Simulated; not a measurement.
Task: Coulomb parameter of the 5f shell of neutral nobelium in the model configuration [Rn] 5f13 7s2 7p1, as a second difference U = [E(n + 0.25) + E(n - 0.25) - 2 E(n)] / (0.25)^2 with all orbitals relaxed. "Bare": the charge of the atom changes with n. "Screened": the 7p shell takes up the change at fixed total charge, which measures U(5f,5f) + U(7p,7p) - 2 U(5f,7p). Calculated with a radial shooting solver on a logarithmic mesh with Libxc functionals: scalar-relativistic Kohn-Sham, r2SCAN, spin-unpolarised, spherical densities, finite nucleus; meta-GGA in the generalised Kohn-Sham scheme; Fermi nuclear charge, rms radius 5.9 fm (estimated from 0.836 A^(1/3) + 0.57 fm). Estimate both.

Result: U(bare) = 12.812 eV, U(screened by 7p) = 7.106 eV, against the Slater integral F0(5f,5f) = 24.554 eV with frozen orbitals. The step up makes a negative ion, whose loosely bound charge lowers the bare value.

Time and hardware: 5 timed runs behind this needed 0.2 to 0.27 s of wall time each (median 0.2 s), on one thread (processor not recorded).
